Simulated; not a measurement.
Pb81+, 1 electrons, occupied as 1s1. All-electron calculation, scalar-relativistic Kohn-Sham, HCTH/407, spin-polarised, spherical densities, finite nucleus; open shells are filled with parallel spins first (spin-orbit coupling, left out, can overturn this in heavy ions); Fermi nuclear charge, rms radius 5.5012 fm. Program: a radial shooting solver on a logarithmic mesh with Libxc functionals.

Normalised radial functions P(r) = r R(r), r in bohr:

r           1s up
0.0006118  1.6045
0.0007065  1.7881
0.0008225  2.0018
0.0009499  2.2243
0.001106   2.4815
0.001277   2.7471
0.001487   3.0509
0.001717   3.3608
0.001999   3.7101
0.002309   4.0602
0.002688   4.4465
0.003104   4.8235
0.003613   5.2259
0.004173   5.6026
0.004858   5.9832
0.00561    6.3137
0.006531   6.6134
0.007543   6.8320
0.008781   6.9725
0.01014    7.0002
0.01181    6.8987
0.01363    6.6653
0.01575    6.2919
0.01833    5.7503
0.02117    5.1140
0.02465    4.3449
0.02846    3.5666
0.03314    2.7474
0.03827    2.0255
0.04455    1.3681
0.05145    0.8731
0.0599     0.4941

1s up: eigenvalue -100898 eV, 0 radial nodes, <r> = 0.0159 bohr, 90 % of the charge inside 0.0291 bohr.

The calculation behind this took 0.04 s (wall time) on one thread (processor not recorded).
